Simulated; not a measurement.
Reactions of CH₇AlN₂ (`NC[NH][AlH2]`).

Calculated with an electronic-structure code (gas phase, PBE0-D4/def2-TZVP geometries, no zero-point term in ΔE). CBS: MP2 limit from def2 TZ/QZ plus the TZ coupled-cluster correction, frozen cores. This one scheme is used for every species, atoms too. DFT in def2-TZVPP. B3LYP here is the variant with VWN-RPA as its local correlation; programs differ in this. Open shells (•) are unrestricted, without spin–orbit coupling. Spin–orbit coupling would lower the free atoms: a little for Al, C. Each species was taken in one conformer, which may not be the lowest.

| reaction | CCSD(T)/CBS(def2) (eV) |
| --- | --- |
| `NC[NH][AlH2]` → `[CH3][Al]([NH2])[NH2]` | -2.39 |
| `NC[NH][AlH2]` → Al• + C• + 7 H• + 2 N• | 38.07 |
| `NC[NH][AlH2]` + `O[SiH](O)[SiH3]` → `O[SiH]([SiH3])[O][AlH2]` + `NCN` | -0.66 |
| `NC[NH][AlH2]` + H₂O → `OC[NH][AlH2]` + NH₃ | ? |
| `NC[NH][AlH2]` → `C[NH][AlH][NH2]` | -1.48 |
| `NC[NH][AlH2]` + `N=C=O` → `O=C=[N][AlH2]` + `NCN` | -0.51 |
| `NC[NH][AlH2]` + `BC` → `CBCN` + `[NH2][AlH2]` | -0.64 |
| `NC[NH][AlH2]` + CH₃OH → `C[O][AlH2]` + `NCN` | ? |
| `NC[NH][AlH2]` + H–F → `FC[NH][AlH2]` + NH₃ | -0.06 |
| `NC[NH][AlH2]` + `NCS` → `[AlH2][NH]CS` + `NCN` | ? |

(1) Fill in the missing values. (Estimate.)

Largest T1 diagnostic: 0.018, for Al•.

Results:

(1) The program gave: `NC[NH][AlH2]` + H₂O → `OC[NH][AlH2]` + NH₃: +0.03 eV; `NC[NH][AlH2]` + CH₃OH → `C[O][AlH2]` + `NCN`: -0.39 eV; `NC[NH][AlH2]` + `NCS` → `[AlH2][NH]CS` + `NCN`: -0.07 eV.

Wall-clock times of runs on species here (2 to 12 atoms): PBE0-D4/def2-TZVPP single point (20 runs), 0.15 to 4.4 s each on 2 to 4 threads; PBE0-D4/def2-TZVP vibrational analysis (20 runs), 0.8 s to 3.4 min each on 2 to 4 threads, plus one NVIDIA H100 GPU for one of the runs. They ran on various AMD EPYC and Arm Neoverse processors (where recorded). Some hosts and some GPUs were shared with other jobs. The program was a development build.
